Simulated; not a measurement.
Kinetic energies: the exact non-interacting value of the Kohn-Sham orbitals and orbital-free approximations, as 100 (|E| - |E exact|)/|E exact|, negative where the magnitude is too small. Species: Re10+ [Kr] 4d10 4f14 5s2 5p3; Mo [Kr] 4d5 5s1. All-electron calculation, non-relativistic Kohn-Sham, exchange-only LDA, spin-polarised, spherical densities, point nucleus. Program: a radial shooting solver on a logarithmic mesh with Libxc functionals. Every spin shell is full or empty, so the densities are truly spherical. Functionals are evaluated on that one density, not self-consistently.

functional         Re10+       Mo
exact (hartree)  15744.2  3969.33
Thomas-Fermi       -4.77    -5.58
von Weizsacker    -63.71   -56.00
TF + vW           +31.52   +38.42
TF + vW/9          -0.74    -0.69
TF + vW/5          +2.49    +3.22
APBEK              0.00    +0.13
revAPBEK           +0.14    +0.33
Thakkar            -0.81    -0.51
Pearson            -0.91    -0.98
LKT               +16.33   +20.51
PG1               +12.73   +16.16

Of two timed runs behind this, the shorter took 0.29 s of wall time and the longer 0.35 s, on one thread (processor not recorded).
